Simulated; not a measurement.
Reactions of C2H4Sn, SMILES `C#[C][SnH3]`.

Computed with an electronic-structure code on PBE0-D4/def2-TZVP structures; ΔE is electronic, products minus reactants. CCSD(T)/CBS is the MP2 limit (def2-TZVPP, def2-QZVPP) plus CCSD(T) − MP2 in def2-TZVPP, frozen cores. This one scheme is used for every species. DFT in def2-TZVPP. def2 core potentials past Kr. For Ge, Se, Sn outer-core shells are correlated without core-valence functions, which leaves a few kJ/mol of doubt a bond. Scalar relativity is left out up to krypton. One conformer a species, not always the lowest.

```json
{"reaction": "`C#[C][SnH3]` + H₂Se → `[SeH][SnH3]` + `C#C`", "CCSD(T)/CBS(def2) (kJ/mol)": "-62"}
{"reaction": "`C#[C][SnH3]` + `[OH][GeH2][SiH3]` → `C#C[O][GeH2][SiH3]` + `[SnH4]`", "CCSD(T)/CBS(def2) (kJ/mol)": "97"}
{"reaction": "`C#[C][SnH3]` + `N[SiH3]` → `[SiH3][NH][SnH3]` + `C#C`", "CCSD(T)/CBS(def2) (kJ/mol)": "?"}
{"reaction": "`C#[C][SnH3]` + `C[SiH2]F` → `C[SiH](F)[SnH3]` + `C#C`", "CCSD(T)/CBS(def2) (kJ/mol)": "1"}
{"reaction": "`C#[C][SnH3]` + `[NH2][SnH2][OH]` → `C#C[O][SnH2][NH2]` + `[SnH4]`", "CCSD(T)/CBS(def2) (kJ/mol)": "?"}
{"reaction": "`C#[C][SnH3]` + `CCN` → `CC[NH][SnH3]` + `C#C`", "CCSD(T)/CBS(def2) (kJ/mol)": "25"}
{"reaction": "`C#[C][SnH3]` + H₂ → `[SnH4]` + `C#C`", "CCSD(T)/CBS(def2) (kJ/mol)": "1"}
```

(1) Fill in the missing values. (An estimate is asked.)

Largest T1 diagnostic: 0.014, for `C#C[O][SnH2][NH2]`.

Answers

(1) The calculation gave: `C#[C][SnH3]` + `N[SiH3]` → `[SiH3][NH][SnH3]` + `C#C`: +10.2 kJ/mol; `C#[C][SnH3]` + `[NH2][SnH2][OH]` → `C#C[O][SnH2][NH2]` + `[SnH4]`: +80.2 kJ/mol.

Wall-clock times of runs on species here (2 to 13 atoms): PBE0-D4/def2-TZVPP single point (16 runs), 0.05 to 4.9 s each; PBE0-D4/def2-TZVP vibrational analysis (14 runs), 0.15 s to 4 min each. They ran on 2 to 4 threads of various AMD EPYC and Arm Neoverse processors (where recorded). Some hosts were shared with other jobs. The program was a development build.
